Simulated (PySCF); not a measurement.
PySCF input (CCSD(T)/cc-pVDZ):

```python
from pyscf import gto, scf, mp, cc as ccmod

mol = gto.M(
    atom='''
    Si    0.01238304   -0.00415572    0.56251173
    F    -1.15955259   -0.87669892   -0.27278069
    F    -0.19063867    1.44031404   -0.27699259
    F     1.33092876   -0.55715066   -0.32524496
    ''',
    basis='cc-pvdz',
    charge=-1,
    spin=0,
    verbose=4,
)

mf = scf.RHF(mol)
mf.conv_tol = 1e-10
mf.max_cycle = 100
mf.kernel()
mp2 = mp.MP2(mf, frozen=8).run()
cc = ccmod.CCSD(mf, frozen=8)
cc.max_cycle = 100
cc.kernel()
et = cc.ccsd_t()
print(f'E(CCSD(T)) = {cc.e_tot + et:.9f}')
```

Output:

```
PySCF version 2.14.0

[INPUT] verbose = 4
[INPUT] num. atoms = 4
[INPUT] num. electrons = 42
[INPUT] charge = -1
[INPUT] spin (= nelec alpha-beta = 2S) = 0
[INPUT] symmetry False subgroup None
[INPUT] Mole.unit = angstrom
[INPUT] Symbol           X                Y                Z      unit          X                Y                Z       unit  Magmom
[INPUT]  1 Si     0.012383040000  -0.004155720000   0.562511730000 AA    0.023400554190  -0.007853172650   1.062993111555 Bohr   0.0
[INPUT]  2 F     -1.159552590000  -0.876698920000  -0.272780690000 AA   -2.191236822130  -1.656720852502  -0.515480796170 Bohr   0.0
[INPUT]  3 F     -0.190638670000   1.440314040000  -0.276992590000 AA   -0.360254875051   2.721799068966  -0.523440133634 Bohr   0.0
[INPUT]  4 F      1.330928760000  -0.557150660000  -0.325244960000 AA    2.515090847707  -1.052862157521  -0.614623897795 Bohr   0.0

nuclear repulsion = 170.054466224311
number of shells = 20
number of NR pGTOs = 119
number of NR cGTOs = 60
basis = cc-pvdz
ecp = {}

******** <class 'pyscf.scf.hf.RHF'> ********
method = RHF
initial guess = minao
damping factor = 0
level_shift factor = 0
DIIS = <class 'pyscf.scf.diis.CDIIS'>
diis_start_cycle = 1
diis_space = 8
diis_damp = 0
SCF conv_tol = 1e-10
SCF conv_tol_grad = None
SCF max_cycles = 100
direct_scf = True
direct_scf_tol = 1e-13
Set gradient conv threshold to 1e-05
Initial guess from minao.
init E= -587.174170105474
  HOMO = -0.242355999576402  LUMO = 0.102549988585944  gap/eV = 9.38537
cycle= 1 E= -587.318541102425  delta_E= -0.144  |g|=  0.8  |ddm|= 1.72
  HOMO = -0.110460663226633  LUMO = 0.378321594053407  gap/eV = 13.30044
cycle= 2 E= -587.396401426696  delta_E= -0.0779  |g|=  0.5  |ddm|= 0.756
  HOMO = -0.111506775081376  LUMO = 0.381658690193615  gap/eV = 13.41972
cycle= 3 E= -587.434892726146  delta_E= -0.0385  |g|= 0.032  |ddm|= 0.256
  HOMO = -0.109922240257468  LUMO = 0.38396648752439  gap/eV = 13.43940
cycle= 4 E= -587.435743281713  delta_E= -0.000851  |g|= 0.00802  |ddm|= 0.0933
  HOMO = -0.110039468478832  LUMO = 0.383324435347337  gap/eV = 13.42512
cycle= 5 E= -587.435795506709  delta_E= -5.22e-05  |g|= 0.00194  |ddm|= 0.0249
  HOMO = -0.109668484638091  LUMO = 0.383452654572623  gap/eV = 13.41851
cycle= 6 E= -587.435798281029  delta_E= -2.77e-06  |g|= 0.000343  |ddm|= 0.00519
  HOMO = -0.109676499046376  LUMO = 0.383452126575858  gap/eV = 13.41871
cycle= 7 E= -587.4357983475  delta_E= -6.65e-08  |g|= 5.26e-05  |ddm|= 0.000576
  HOMO = -0.109663924449285  LUMO = 0.383452976760236  gap/eV = 13.41839
cycle= 8 E= -587.435798348817  delta_E= -1.32e-09  |g|= 7.57e-06  |ddm|= 9.85e-05
  HOMO = -0.109664440263208  LUMO = 0.383452536256175  gap/eV = 13.41840
cycle= 9 E= -587.435798348845  delta_E= -2.8e-11  |g|= 1.85e-06  |ddm|= 1.53e-05
  HOMO = -0.109664371548415  LUMO = 0.383452528857913  gap/eV = 13.41839
Extra cycle  E= -587.435798348844  delta_E= 2.27e-13  |g|= 7.21e-07  |ddm|= 3.3e-06
converged SCF energy = -587.435798348844

******** <class 'pyscf.mp.mp2.RMP2'> ********
nocc = 13, nmo = 52
frozen orbitals 8
E(RMP2) = -588.084898067241  E_corr = -0.649099718397026
E(SCS-RMP2) = -588.06208433115  E_corr = -0.626285982306095
E_corr(same-spin) = -0.176115784350387
E_corr(oppo-spin) = -0.472983934046639

******** <class 'pyscf.cc.ccsd.CCSD'> ********
CC2 = 0
CCSD nocc = 13, nmo = 52
frozen orbitals 8
max_cycle = 100
direct = 0
conv_tol = 1e-07
conv_tol_normt = 1e-05
diis_space = 6
diis_start_cycle = 0
diis_start_energy_diff = 1e+09
Init t2, MP2 energy = -588.084898071375  E_corr(MP2) -0.649099722530234
Init E_corr(CCSD) = -0.649099722530423
cycle = 1  E_corr(CCSD) = -0.645652454474506  dE = 0.00344726806  norm(t1,t2) = 0.0650808
cycle = 2  E_corr(CCSD) = -0.659576878503174  dE = -0.013924424  norm(t1,t2) = 0.0201565
cycle = 3  E_corr(CCSD) = -0.659866121439903  dE = -0.000289242937  norm(t1,t2) = 0.0110391
cycle = 4  E_corr(CCSD) = -0.661961340120471  dE = -0.00209521868  norm(t1,t2) = 0.00405927
cycle = 5  E_corr(CCSD) = -0.661957356545437  dE = 3.98357503e-06  norm(t1,t2) = 0.000856278
cycle = 6  E_corr(CCSD) = -0.661877987348885  dE = 7.93691966e-05  norm(t1,t2) = 0.000347754
cycle = 7  E_corr(CCSD) = -0.661877904307251  dE = 8.3041634e-08  norm(t1,t2) = 8.01144e-05
cycle = 8  E_corr(CCSD) = -0.661881630866536  dE = -3.72655929e-06  norm(t1,t2) = 2.38817e-05
cycle = 9  E_corr(CCSD) = -0.661882071214404  dE = -4.40347869e-07  norm(t1,t2) = 8.25985e-06
cycle = 10  E_corr(CCSD) = -0.661882170432265  dE = -9.92178605e-08  norm(t1,t2) = 2.01878e-06
CCSD converged
E(CCSD) = -588.0976805192767  E_corr = -0.6618821704322649
CCSD(T) correction = -0.0101227661931786
E(CCSD(T)) = -588.107803285
```
